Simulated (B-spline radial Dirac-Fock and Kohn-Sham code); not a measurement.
Atomic thorium: differential elastic cross section for electrons at 176 eV

Method: relativistic (Dirac) partial waves in the static field of the Dirac-Fock atom with Furness-McCarthy exchange, without polarisation or absorption potentials. Computed with a radial finite-basis atomic code. Below a few hundred eV the neglected polarisation potential matters, most of all at small angles.

| θ (°) | dσ/dΩ (Å²/sr) | Sherman function |
| --- | --- | --- |
| 0 | 54.0 | 0.000 |
| 0.5 | 53.8 | 0.000 |
| 1 | 53.2 | 0.000 |
| 2 | 50.6 | -0.001 |
| 4 | 41.7 | -0.002 |
| 8 | 19.9 | -0.007 |
| 12 | 6.65 | -0.020 |
| 16 | 2.57 | -0.033 |
| 24 | 2.33 | 0.024 |
| 32 | 1.72 | 0.077 |
| 45 | 0.278 | 0.179 |
| 60 | 0.424 | -0.198 |
| 75 | 0.385 | -0.127 |
| 90 | 0.206 | 0.122 |
| 105 | 0.0673 | 0.332 |
| 120 | 0.0719 | -0.244 |
| 135 | 0.208 | -0.138 |
| 150 | 0.0410 | -0.171 |
| 165 | 0.159 | 0.056 |
| 180 | 0.437 | 0.000 |

**Question.** What integrated cross sections go with this distribution?

**Answer.** The total elastic cross section is 7.93 Å², the first transport cross section 2.39 Å² and the second, weighted with (3/2) sin²θ, 3.51 Å². The mean deflection is ⟨1 − cos θ⟩ = 0.302, and 9.2 % of the collisions scatter beyond 90°.

On this grid of angles the cross section has minima near 45°, 105°, 150°, from interference among the few low partial waves with large phase shifts.

Phase shifts modulo π (rad) for κ = −1 to −5: -1.152, -0.482, -0.001, -0.025, -0.553.
